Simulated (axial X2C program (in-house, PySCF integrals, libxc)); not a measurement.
**What spin–orbit coupling does to RgH⁺**

Computed with an in-house relativistic program for diatomic molecules. Spin-free means the one-electron spin-free X2C Hamiltonian; two-component (2c) means X2C with spin–orbit coupling and atomic mean-field two-electron Coulomb and Gaunt terms, so the difference of the two also holds small scalar two-electron terms. Basis: Rg dyall-cv3z [14s16p12d8f4g], H dyall-v3z [6s2p1d] (cores contracted in-house); Gaussian nuclei, density fitting, unrestricted open shells. Masses: Rg 282 u (mass number), H 1.008 u.

Spin-free state: M_S = 1/2, Λ = 2 (beyond evenly filled blocks: δ+α, δ+β, δ-α); fragments Rg+ + H.

```
  level  Re (Å)  ωe (cm⁻¹)  De (eV)  μ (D)
   PBE0   1.548     2568.5    4.121   0.51
     HF   1.537     2669.8    2.541   0.07
   CCSD   1.543     2597.0    4.065    n/a
CCSD(T)   1.546     2571.1    4.157    n/a
   BLYP   1.569     2442.9    4.196   0.68
```

Correlated methods: 11 electrons correlated (number of frozen shells: Rg 6 s, 5 p, 3 d, 2 f; H none), 247 virtual spin orbitals or spinors in MP2, 90 natural virtuals in coupled cluster.

Dipoles are positive if H is the positive end and refer to the centre of mass.

Within this multiplet, which Ω should lie lowest by the rule for regular and inverted multiplets?

The open δ shell holds three electrons, one hole, so the multiplet is inverted: Ω = Λ + 1/2 = 5/2. The PBE0 2c search agrees.

Two-component determinant lowest at the distance of the search:

Ω = 5/2 (⟨Sz⟩ = 0.50, ⟨Lz⟩ = 2.00 at HF); fragments Rg+ + H.

```csv
level,Re (Å),ωe (cm⁻¹),De (eV),μ (D)
PBE0,1.549,2556.2,3.554,0.51
HF,1.533,2691.0,2.070,0.12
CCSD,1.541,2598.5,3.462,n/a
CCSD(T),1.544,2571.7,3.543,n/a
BLYP,1.572,2408.8,3.577,0.67
```

From the two tables, how do the constants change at the CCSD(T) level (2c against spin-free)?

At the CCSD(T) level Re goes down by 0.002 Å and ωe goes up by 0.6 cm⁻¹; De changes by -0.614 eV.

One determinant describes the state; a PBE0 search over occupations chose it and may have missed a lower one. Dissociation energies refer to the lowest single-determinant-based atoms at the same level and basis. Density functionals use the spin component along the axis (collinear). CCSD and (T) use frozen natural virtuals with an MP2 correction for the truncation; (T) itself is uncorrected, so its De runs slightly low. Without a current term, density functionals place determinants with orbital angular momentum somewhat too high.

Run times: 8 timed runs behind this (inputs of 2 atoms) needed 5.5 to 68 s of wall time each (median 15 s), on one thread of Arm Neoverse N1. The hosts were shared, so the times are rough.
